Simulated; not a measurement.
Reaction (ligand exchange at a Zr–F bond): `[F][Zr]([F])([F])[I]` + `CNC` → `C[N](C)[Zr]([F])([F])[I]` + H–F

Gas-phase electronic energies from the program, PBE0-D4/def2-TZVP geometries. CCSD(T)/CBS is the MP2 limit (def2-TZVPP, def2-QZVPP) plus CCSD(T) − MP2 in def2-TZVPP, frozen cores. This one scheme is used for every species. Functionals use def2-TZVPP. B3LYP here is the variant with VWN-RPA as its local correlation; programs differ in this. HSE06 is defined as in plane-wave codes. Elements past krypton have def2 core potentials. For I, Zr outer-core shells are correlated without core-valence functions, which leaves a few kJ/mol of doubt a bond. One conformer a species, not always the lowest.

`[F][Zr]([F])([F])[I]`:

Z-matrix (Å, degrees):
```
Zr
F 1 1.885
F 1 1.884 2 108.9
I 1 2.713 2 110.0 3 120.7
F 1 1.885 2 108.9 3 -118.6
```

`CNC`:

Cartesian coordinates in Å:
```
C 0.837 -0.867 0.089
N -0.546 -0.451 0.061
C -0.697 0.986 0.051
H 0.901 -1.956 0.038
H 1.292 -0.554 1.034
H 1.450 -0.445 -0.726
H -1.007 -0.850 -0.746
H -0.324 1.398 0.994
H -1.754 1.249 -0.028
H -0.152 1.489 -0.766
```

`C[N](C)[Zr]([F])([F])[I]`:

```xyz
13

C     0.701    1.096    0.836
N    -0.098    0.114    0.137
C    -1.402    0.599   -0.256
Zr    0.583   -1.688   -0.356
F     1.873   -2.183    0.953
F    -0.923   -2.842   -0.501
I     1.781   -1.373   -2.805
H     1.672    0.680    1.120
H     0.201    1.430    1.753
H     0.883    1.975    0.206
H    -1.985    0.915    0.619
H    -1.315    1.456   -0.935
H    -1.971   -0.180   -0.771
```

H–F:

Z-matrix (Å, degrees):
```
F
H 1 0.920
```

```csv
level,ΔE (kJ/mol),difference from CCSD(T)/CBS
LDA (SPW92),86.2,7.8
PBE-D4,90.1,11.7
revPBE-D4,88.7,10.3
BLYP-D4,92.3,13.9
r2SCAN-D4,96.4,18.0
B97M-V,104.4,26.0
PBE0-D4,88.1,9.7
B3LYP-D4,91.3,12.9
r2SCANh-D4,94.7,16.3
r2SCAN0-D4,92.6,14.2
HSE06-D4,87.7,9.3
BHLYP-D4,92.0,13.6
CAM-B3LYP-D4,99.5,21.1
ωB97M-V,96.5,18.1
B2PLYP,94.8,16.4
PBE,100.1,21.7
revPBE,105.4,27.0
BLYP,111.1,32.7
r2SCAN,99.7,21.3
PBE0,97.4,19.0
B3LYP,107.1,28.7
r2SCAN0,96.6,18.2
HSE06,96.7,18.3
BHLYP,107.1,28.7
CAM-B3LYP,109.6,31.2
LC-ωPBE,109.9,31.5
RPA@PBE/def2-TZVPP,78.2,-0.2
MP2/def2-SVP,80.6,2.2
CCSD/def2-SVP,90.0,11.6
CCSD(T)/def2-SVP,85.9,7.5
HF/def2-TZVPP,116.5,38.1
MP2/def2-TZVPP,68.6,-9.8
SCS-MP2/def2-TZVPP,78.6,0.2
CCSD/def2-TZVPP,83.2,4.8
CCSD(T)/def2-TZVPP,77.5,-0.9
HF/def2-QZVPP,119.0,40.6
MP2/def2-QZVPP,69.9,-8.5
HF/CBS(def2),119.3,40.9
MP2/CBS(def2),69.4,-9.0
CCSD/CBS(def2),84.1,5.7
CCSD(T)/CBS,78.4,0
```

Largest T1 diagnostic among the species: 0.016.

From BLYP to BHLYP (50 % exact exchange), in def2-TZVPP and without D4, ΔE moves by −4.0 kJ/mol. At CCSD(T), def2-SVP lies +7.5 kJ/mol from the extrapolated value and def2-TZVPP −0.9 kJ/mol.

CCSD(T)/CBS has its own doubt, a few kJ/mol and more with outer-core shells, so smaller differences from it don't rank the levels.

Wall-clock times of runs on species here (2 to 13 atoms): CCSD(T)/def2-QZVPP single point, 0.75 s on 2 threads; PBE0-D4/def2-TZVPP single point (4 runs), 0.15 to 6.5 s each on 2 to 4 threads, plus one NVIDIA H100 GPU for one of the runs; B3LYP-D4/def2-TZVPP single point (4 runs), 0.25 to 10 s each on 2 to 4 threads, plus one NVIDIA H100 GPU for one of the runs; CCSD(T)/def2-SVP single point (4 runs), 0.15 to 12 s each on 2 to 4 threads, plus one NVIDIA H100 GPU for one of the runs; wB97M-V/def2-TZVPP single point (4 runs), 0.55 to 16 s each on 2 to 4 threads, plus one NVIDIA H100 GPU for one of the runs; PBE0-D4/def2-TZVP vibrational analysis (4 runs), 1.2 s to 3.8 min each on 2 to 4 threads, plus one NVIDIA H100 GPU for one of the runs. They ran on AMD EPYC 7R13 or Arm Neoverse V1 (where recorded). Some hosts and some GPUs were shared with other jobs. The program was a development build.
